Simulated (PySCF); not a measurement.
Unrelated species, one level of theory. The calculation used TDDFT PBE0/def2-SVPD, vertical, gas phase, core orbitals frozen in the response (PySCF 2.14.0, density-fitted response routines). Geometries: PBE0-D3(BJ)/def2-SVP; one conformer of each isolated species. Triplets are in the Tamm–Dancoff approximation. Atoms past krypton carry core potentials; spin–orbit coupling is left out. Ions are computed without counter-ions or solvent.

Task: Rank by computed HOMO energy, lowest first.
A. `[O+]#CCB(F)F`
B. `[F][Ge]([F])([F])[Cl]`
C. `[H][Zr]([H])([O]C)[O]C`
D. `O1BOCCC1`
E. `N#CCB(Cl)Cl`
F. `CC#[N]->[Sn]([Cl])([Cl])([Cl])([Cl])<-[N]#CC`

Result: A (-17.07 eV), B (-10.81 eV), E (-9.41 eV), D (-8.40 eV), C (-7.44 eV), F (-7.31 eV).

```csv
SMILES,HOMO (eV),LUMO (eV),gap (eV),f (S1),S1 (eV),S1 mainly
[O+]#CCB(F)F,-17.07,-8.27,8.80,0.000,7.14,H→L (97%)
[F][Ge]([F])([F])[Cl],-10.81,-2.23,8.58,0.014,6.97,H-1/H→L (99%)
N#CCB(Cl)Cl,-9.41,-2.06,7.35,0.000,5.86,H→L (49%)
B1OCCCO1,-8.40,0.40,8.80,0.003,7.58,H→L (90%)
[H][Zr]([H])([O]C)[O]C,-7.44,-1.23,6.22,0.000,4.37,H→L (97%)
CC#[N]->[Sn]([Cl])([Cl])([Cl])([Cl])<-[N]#CC,-7.31,-2.04,5.26,0.000,3.96,H→L (100%)
```

H and L stand for HOMO and LUMO. A slash joins orbitals within 0.01 eV of each other, whose weights are summed (≥ marks a lower bound).

Cost: 6 timed runs behind this (TDDFT PBE0/def2-SVPD; inputs of 5 to 17 atoms) needed 29 s to 3.5 min of wall time each (median 87 s), on one thread of AMD EPYC or Intel Xeon at 2.7 GHz (where recorded). Some hosts were shared, so the times are rough.
